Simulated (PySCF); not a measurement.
The PySCF input:
```python
from pyscf import gto, scf, dft

mol = gto.Mole()
mol.atom = '''
    I     0.00000000    0.00000000    0.00000000
'''
mol.basis = 'def2-svp'
mol.ecp = {'I': 'def2-svp'}
mol.spin = 1
mol.verbose = 4
mol.build()

mf = dft.UKS(mol)
mf.xc = 'b3lyp'
mf.kernel()
mf.analyze()
```

What does this run give for the number of basis functions?


| Item | Value |
|---|---|
| number of basis functions | 26 |

The basis set alone fixes this count: four s, four p and two d shells on iodine, with spherical d functions.
